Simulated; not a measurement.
Values are calculated unless marked as measured or tabulated.
Species: Md I. Configuration: [Rn] 5f13 7s2 (the NIST ground configuration).

Level of theory: scalar-relativistic Kohn-Sham, Wu-Cohen GGA, spin-polarised, spherical densities, finite nucleus; open shells are filled with parallel spins first (spin-orbit coupling, left out, can overturn this in heavy ions); Fermi nuclear charge, rms radius 5.89 fm (estimated from 0.836 A^(1/3) + 0.57 fm) (a radial shooting solver on a logarithmic mesh with Libxc functionals).

Energy parts (eV):
total: -968898.42
kinetic: 1190348.54
electron-nucleus: -2500093.90
Hartree: 356054.03
exchange-correlation: -15207.10

Orbitals (lengths in bohr, moments of r in powers of bohr; r(max) is where P^2 peaks; r(90%) holds 90 % of the orbital's charge):
| orbital | occ. | eigenvalue (eV) | <r^4> | <r^2> | r(90%) | r(max) |
|---|---|---|---|---|---|---|
| 1s up | 1 | -146198.6 | 1.171e-07 | 0.0001988 | 0.0221 | 0.006777 |
| 1s down | 1 | -146198.6 | 1.171e-07 | 0.0001988 | 0.0221 | 0.006777 |
| 2s up | 1 | -28366.91 | 0.00001525 | 0.002931 | 0.0777 | 0.04155 |
| 2s down | 1 | -28366.90 | 0.00001525 | 0.002931 | 0.0777 | 0.04155 |
| 2p up | 3 | -22697.94 | 0.00001546 | 0.002774 | 0.0779 | 0.03660 |
| 2p down | 3 | -22697.94 | 0.00001546 | 0.002774 | 0.0779 | 0.03660 |
| 3s up | 1 | -7367.352 | 0.0005364 | 0.01883 | 0.189 | 0.1185 |
| 3s down | 1 | -7367.205 | 0.0005364 | 0.01883 | 0.189 | 0.1185 |
| 3p up | 3 | -5826.328 | 0.0006937 | 0.02105 | 0.202 | 0.1237 |
| 3p down | 3 | -5826.171 | 0.0006937 | 0.02105 | 0.202 | 0.1237 |
| 3d up | 5 | -4676.440 | 0.0005439 | 0.01770 | 0.190 | 0.1016 |
| 3d down | 5 | -4676.314 | 0.0005439 | 0.01770 | 0.190 | 0.1016 |
| 4s up | 1 | -1972.572 | 0.01035 | 0.08522 | 0.393 | 0.2627 |
| 4s down | 1 | -1972.476 | 0.01035 | 0.08522 | 0.393 | 0.2627 |
| 4p up | 3 | -1471.164 | 0.01518 | 0.1023 | 0.433 | 0.2855 |
| 4p down | 3 | -1471.083 | 0.01517 | 0.1023 | 0.433 | 0.2855 |
| 4d up | 5 | -1033.041 | 0.01860 | 0.1106 | 0.457 | 0.2879 |
| 4d down | 5 | -1032.951 | 0.01860 | 0.1106 | 0.457 | 0.2879 |
| 4f up | 7 | -592.7902 | 0.01867 | 0.1041 | 0.459 | 0.2458 |
| 4f down | 7 | -592.6490 | 0.01866 | 0.1041 | 0.459 | 0.2458 |
| 5s up | 1 | -453.9164 | 0.1665 | 0.3456 | 0.783 | 0.5332 |
| 5s down | 1 | -453.4856 | 0.1663 | 0.3454 | 0.783 | 0.5330 |
| 5p up | 3 | -292.5356 | 0.2856 | 0.4483 | 0.897 | 0.5982 |
| 5p down | 3 | -291.9928 | 0.2852 | 0.4481 | 0.897 | 0.5980 |
| 5d up | 5 | -141.8469 | 0.5486 | 0.6041 | 1.06 | 0.6660 |
| 5d down | 5 | -141.2319 | 0.5485 | 0.6039 | 1.06 | 0.6658 |
| 5f up | 7 | -5.7087 | 5.616 | 1.484 | 1.76 | 0.8041 |
| 5f down | 6 | -5.1418 | 5.996 | 1.511 | 1.78 | 0.8041 |
| 6s up | 1 | -61.9923 | 4.141 | 1.689 | 1.75 | 1.117 |
| 6s down | 1 | -61.4857 | 4.169 | 1.694 | 1.75 | 1.118 |
| 6p up | 3 | -25.5039 | 12.63 | 2.848 | 2.31 | 1.373 |
| 6p down | 3 | -25.1597 | 12.83 | 2.867 | 2.32 | 1.375 |
| 7s up | 1 | -4.1196 | 428.9 | 16.24 | 5.61 | 3.144 |
| 7s down | 1 | -4.0810 | 437.2 | 16.39 | 5.63 | 3.159 |

The highest occupied level is 7s down at -4.081 eV. Summed over all electrons, <r^2> = 85.74 bohr^2, which gives a Langevin (diamagnetic) susceptibility term of -67.9 x 10^-6 cm^3/mol. The density falls to 0.001 e/bohr^3 at r = 4.97 bohr. Spin moment in Bohr magnetons: 1. For comparison, the ionisation energy in NIST's Atomic Spectra Database is 6.6 eV (semi-empirical). In exact Kohn-Sham theory the highest level is minus the ionisation energy, but local and semilocal functionals leave it too shallow, through self-interaction and a potential that decays too fast; potentials with the right tail come closer. The electron density at the nucleus is 1.495e+07 e/bohr^3 (large components only). The spin density at the nucleus is -0.17 e/bohr^3 (1s 0.01, 2s -0.86, 3s -5.48, 4s 4.96, 5s -17.72, 6s 15.07, 7s 3.85).

Run on one thread of a shared host, so times are rough (Arm Neoverse N1): 0.48 s of CPU time, 0.48 s wall, 15 iterations on 2440 mesh points.
